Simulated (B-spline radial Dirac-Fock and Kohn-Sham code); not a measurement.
## Total conversion coefficients of Lv against transition energy

The computed values come from a radial finite-basis atomic code: a Dirac-Hartree-Slater potential of the neutral atom with a Latter tail (no hole, which puts coefficients of high multipoles low close above an edge), finite nucleus with surface currents. Subshells within 1 keV of threshold and pair formation are left out.

| energy (keV) | E2 | E3 | E5 | M3 | M4 | M5 |
| --- | --- | --- | --- | --- | --- | --- |
| 10.3 | 1.30e+06 | 7.45e+08 | 1.92e+14 | 1.34e+10 | 8.44e+12 | 3.18e+15 |
| 20 | 80400 | 1.33e+07 | 3.24e+11 | 1.52e+08 | 2.92e+10 | 3.83e+12 |
| 22.2 | 48200 | 6.81e+06 | 1.21e+11 | 7.52e+07 | 1.22e+10 | 1.37e+12 |
| 22.4 | 46100 | 6.43e+06 | 1.11e+11 | 7.08e+07 | 1.13e+10 | 1.25e+12 |
| 25.4 | 25000 | 2.89e+06 | 3.43e+10 | 3.05e+07 | 3.98e+09 | 3.68e+11 |
| 26.2 | 21500 | 2.38e+06 | 2.57e+10 | 2.48e+07 | 3.08e+09 | 2.72e+11 |
| 27.1 | 18200 | 1.92e+06 | 1.88e+10 | 1.98e+07 | 2.33e+09 | 1.96e+11 |
| 28 | 15500 | 1.56e+06 | 1.39e+10 | 1.59e+07 | 1.78e+09 | 1.43e+11 |
| 37.6 | 6850 | 354000 | 9.34e+08 | 5.49e+06 | 2.80e+08 | 1.02e+10 |
| 39.9 | 5120 | 247000 | 5.48e+08 | 3.71e+06 | 1.76e+08 | 6.02e+09 |
| 46.7 | 4230 | 145000 | 1.36e+08 | 1.41e+06 | 5.26e+07 | 1.51e+09 |
| 50 | 3060 | 98600 | 7.51e+07 | 910000 | 3.13e+07 | 8.35e+08 |
| 51.9 | 2560 | 80000 | 5.45e+07 | 718000 | 2.36e+07 | 6.06e+08 |
| 52.9 | 2340 | 71900 | 4.63e+07 | 636000 | 2.04e+07 | 5.14e+08 |
| 100 | 121 | 2210 | 306000 | 12900 | 197000 | 2.68e+06 |
| 101 | 116 | 2090 | 285000 | 12200 | 183000 | 2.47e+06 |
| 200 | 5.84 | 63.2 | 2860 | 286 | 2010 | 14400 |
| 365 | 0.651 | 4.07 | 80.0 | 23.9 | 73.1 | 278 |
| 500 | 0.258 | 1.20 | 15.1 | 7.86 | 17.9 | 48.9 |
| 506 | 0.249 | 1.15 | 14.2 | 7.55 | 17.0 | 46.0 |
| 513 | 0.240 | 1.10 | 13.3 | 7.21 | 16.1 | 42.9 |
| 611 | 0.154 | 0.604 | 5.70 | 4.07 | 8.04 | 18.4 |
| 921 | 0.0617 | 0.183 | 1.01 | 1.17 | 1.89 | 3.31 |
| 994 | 0.0528 | 0.150 | 0.759 | 0.936 | 1.48 | 2.49 |
| 1000 | 0.0522 | 0.148 | 0.743 | 0.920 | 1.45 | 2.44 |
| 1400 | 0.0270 | 0.0670 | 0.244 | 0.365 | 0.526 | 0.777 |
| 2000 | 0.0137 | 0.0313 | 0.0911 | 0.145 | 0.197 | 0.267 |
| 2220 | 0.0112 | 0.0252 | 0.0701 | 0.112 | 0.150 | 0.200 |

**Question.** How fast do they fall between 1400 and 2220 keV?

**Answer.** As powers of the energy: E2 E^-1.90, E3 E^-2.12, E5 E^-2.71, M3 E^-2.57, M4 E^-2.72, M5 E^-2.94. Within one type (E or M) the higher multipoles fall faster.
